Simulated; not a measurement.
Q: The table gives one normalised radial function P(r) = r R(r) of Cf96+ in [He] (r in bohr). Calculated with a radial shooting solver on a logarithmic mesh with Libxc functionals: non-relativistic Kohn-Sham, LB94 model potential, spin-polarised, spherical densities, point nucleus; relativity is left out, which matters for an element this heavy.

r	P
0.0005514	1.0098
0.0006953	1.2556
0.0008699	1.5442
0.001097	1.9046
0.001373	2.3194
0.001717	2.8053
0.002165	3.3859
0.002709	4.0163
0.003417	4.7260
0.004274	5.4364
0.005348	6.1231
0.006744	6.7360
0.008437	7.1413
0.01056	7.2634
0.01331	6.9980
0.01665	6.3177
0.021	5.2127
0.02628	3.8997
0.03287	2.5648
0.04146	1.4015
0.05186	0.6362

Which n and l does it have? It may be an empty orbital.

A: n = 1, l = 0: the number of nodes gives n - l - 1 = 0, the rise at small r (about r^(l+1)) gives l, and the extent must fit the shell. The curve is that of 1s. 1s: eigenvalue -128777 eV, 0 radial nodes, <r> = 0.0154 bohr, 90 % of the charge inside 0.0273 bohr.

The calculation behind this took 0.05 s (wall time) on one thread (processor not recorded).
